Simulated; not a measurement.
Consider the cleavage of the Al–B bond: `[CH3][Al]([Cl])[BH]O` + silanol → `[CH3][Al]([Cl])[O][SiH3]` + `BO`.

Program: an electronic-structure code. Geometries: PBE0-D4/def2-TZVP. ΔE: electronic, gas phase. CCSD(T)/CBS adds triple-zeta CCSD(T) − MP2 to the extrapolated MP2 energy (def2 sets, frozen cores). This one scheme is used for every species. Functionals use def2-TZVPP. One conformer a species, not always the lowest.

`[CH3][Al]([Cl])[BH]O`:

Cartesian coordinates in Å:
```
C -1.412 1.353 -0.332
Al -0.281 -0.202 -0.638
Cl -0.826 -1.406 -2.299
B 1.463 -0.855 0.426
O 1.299 -1.418 1.648
H -2.459 1.052 -0.229
H -1.129 1.915 0.562
H -1.366 2.033 -1.189
H 2.589 -0.765 -0.007
H 2.121 -1.706 2.057
```

`O[SiH3]`:

Cartesian coordinates in Å:
```
O 0.383 1.000 0.705
Si -0.180 -0.347 -0.060
H 0.872 1.638 0.185
H -1.121 -0.001 -1.160
H -0.883 -1.138 0.975
H 0.929 -1.151 -0.644
```

`[CH3][Al]([Cl])[O][SiH3]`:

Z-matrix (Å, degrees):
```
C
Al 1 1.929
H 1 1.094 2 110.7
H 1 1.092 2 111.8 3 121.0
H 1 1.094 2 110.6 3 -118.1
Cl 2 2.098 1 120.7 3 58.0
O 2 1.678 1 122.4 3 -122.1
Si 7 1.628 2 159.6 1 -178.8
H 8 1.487 7 109.4 2 143.5
H 8 1.487 7 109.8 2 -97.0
H 8 1.487 7 110.9 2 23.4
```

`BO`:

Z-matrix (Å, degrees):
```
B
O 1 1.348
H 1 1.196 2 116.8
H 1 1.202 2 120.7 3 -180.0
H 2 0.961 1 113.5 3 180.0
```

| level | ΔE (kJ/mol) | difference from CCSD(T)/CBS |
| --- | --- | --- |
| PBE-D4 | -181.4 | 21.6 |
| PBE0-D4 | -189.4 | 13.6 |
| r2SCAN | -203.2 | -0.2 |
| HF/def2-TZVPP | -221.1 | -18.1 |
| SCS-MP2/def2-TZVPP | -213.2 | -10.2 |
| CCSD/def2-TZVPP | -206.4 | -3.4 |
| CCSD(T)/def2-TZVPP | -204.1 | -1.1 |
| HF/def2-QZVPP | -223.0 | -20.0 |
| MP2/CBS(def2) | -211.9 | -8.9 |
| CCSD/CBS(def2) | -205.4 | -2.4 |
| CCSD(T)/CBS | -203.0 | 0 |

Largest T1 diagnostic among the species: 0.014.

From PBE to PBE0 (25 % exact exchange), in def2-TZVPP and without D4, ΔE moves by −8.2 kJ/mol. The D4 term adds −3.4 kJ/mol with B3LYP and −2.0 kJ/mol with PBE0; it sums over pairs of atoms, weighted by their polarisabilities, and B3LYP, whose exchange is more repulsive, gets the larger term. In def2-TZVPP, CCSD(T) changes the Hartree–Fock value by +17.1 kJ/mol (the triples alone add +2.4 kJ/mol) and MP2 changes it by +8.2 kJ/mol.

B3LYP here is the variant with VWN-RPA as its local correlation; programs differ in this.

CCSD(T)/CBS has its own doubt, a few kJ/mol and more with outer-core shells, so smaller differences from it don't rank the levels.

Wall times of runs on species here (5 to 11 atoms): PBE-D4/def2-TZVPP single point (4 runs), 0.75 to 3.4 s each on 2 to 4 threads; PBE0-D4/def2-TZVPP single point (4 runs), 0.65 to 4.2 s each on 2 to 4 threads; MP2/def2-QZVPP single point (3 runs), 4.3 to 23 s each on 2 to 4 threads; CCSD(T)/def2-QZVPP single point, 37 s on 2 threads; CCSD(T)/def2-TZVPP single point (4 runs), 2.5 s to 1.8 min each on 2 to 4 threads; PBE0-D4/def2-TZVP relaxation (4 runs), 3.9 s to 3.3 min each on 2 to 4 threads. The processor was Arm Neoverse V1 (where recorded). Some hosts were shared, so the times are rough. The program was a development build.
